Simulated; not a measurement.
Reactions of `F[SiH2][GaH2]`.

Computed with an electronic-structure code on PBE0-D4/def2-TZVP structures; ΔE is electronic, products minus reactants. CCSD(T)/CBS adds triple-zeta CCSD(T) − MP2 to the extrapolated MP2 energy (def2 sets, frozen cores). This one scheme is used for every species. DFT in def2-TZVPP. For Ga, Se outer-core shells are correlated without core-valence functions, which leaves a few kJ/mol of doubt a bond. Scalar relativity is left out up to krypton. One conformer a species, not always the lowest.

```
                                                                       reaction  CCSD(T)/CBS(def2) (kJ/mol)
            `F[SiH2][GaH2]` + `C[SiH](F)S` → `F[SiH2][SiH](F)S` + `[CH3][GaH2]`                          37
`F[SiH2][GaH2]` + `C[SiH](N)[SiH2]N` → `[SiH3][GaH2]` + `C[Si@H](N)[Si@@H](N)F`                         -38
                                    `F[SiH2][GaH2]` + H₂ → `[GaH3]` + `F[SiH3]`                         -11
                        `F[SiH2][GaH2]` + `B1CN1` → `[GaH2][N]1BC1` + `F[SiH3]`                         -68
              `F[SiH2][GaH2]` + `CO[SiH](F)S` → `CO[SiH](F)S[SiH2]F` + `[GaH3]`                           ?
                                  `F[SiH2][GaH2]` + H₂O → `O[SiH2]F` + `[GaH3]`                           ?
            `F[SiH2][GaH2]` + `O[Si](O)(O)O` → `O[Si](O)(O)O[SiH2]F` + `[GaH3]`                        -121
                        `F[SiH2][GaH2]` + `CC(C)S` → `S[SiH2][GaH2]` + `CC(C)F`                          80
                             `F[SiH2][GaH2]` + H₂Se → `[GaH2][SeH]` + `F[SiH3]`                           ?
                                  `F[SiH2][GaH2]` + PH₃ → `P[SiH2][GaH2]` + H–F                          91
```

Problem. Fill in the missing values. (Best estimate.)

Solution. The program gave: `F[SiH2][GaH2]` + `CO[SiH](F)S` → `CO[SiH](F)S[SiH2]F` + `[GaH3]`: -66.0 kJ/mol; `F[SiH2][GaH2]` + H₂O → `O[SiH2]F` + `[GaH3]`: -102.9 kJ/mol; `F[SiH2][GaH2]` + H₂Se → `[GaH2][SeH]` + `F[SiH3]`: -116.0 kJ/mol.

Largest T1 diagnostic: 0.014, for `P[SiH2][GaH2]`.

Wall-clock times of runs on species here (2 to 15 atoms): PBE0-D4/def2-TZVPP single point (26 runs), 0.05 to 20 s each on 2 to 4 threads, plus one NVIDIA H100 GPU for 4 of the runs; PBE0-D4/def2-TZVP vibrational analysis (22 runs), 0.15 s to 4.1 min each on 2 to 4 threads. They ran on various AMD EPYC, Arm Neoverse and Intel Xeon processors (where recorded). Some hosts and some GPUs were shared, so the times are rough. The program was a development build.
